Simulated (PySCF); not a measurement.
Finite-field polarisability of Tl⁺ (thallium, charge +1)

[Xe] 4f14 5d10 6s2, closed-shell 1S. Calculation: PySCF 2.14, in aug-cc-pwCVTZ-PP with ECP60MDF; scalar relativity through the core potential. Frozen: 5s2 5p6 5d10. Energy changes in a uniform field (μhartree):

| axis | F (au) | HF | MP2 | CCSD | CCSD(T) |
| --- | --- | --- | --- | --- | --- |
| x | 0.0029 | -101.291 | -98.644 | -97.147 | -97.147 |
| x | 0.0058 | -405.251 | -394.664 | -388.679 | -388.679 |

Question: Derive α along x at CCSD(T) from the two fields.

Answer: With ΔE = −αF²/2 − γF⁴/24, α = −(16 ΔE(F) − ΔE(2F))/(6F²) = 23.10 bohr³.

Question: And the mean polarisability at each level?

Answer: HF 24.09, MP2 23.46, CCSD 23.10, CCSD(T) 23.10 bohr³.
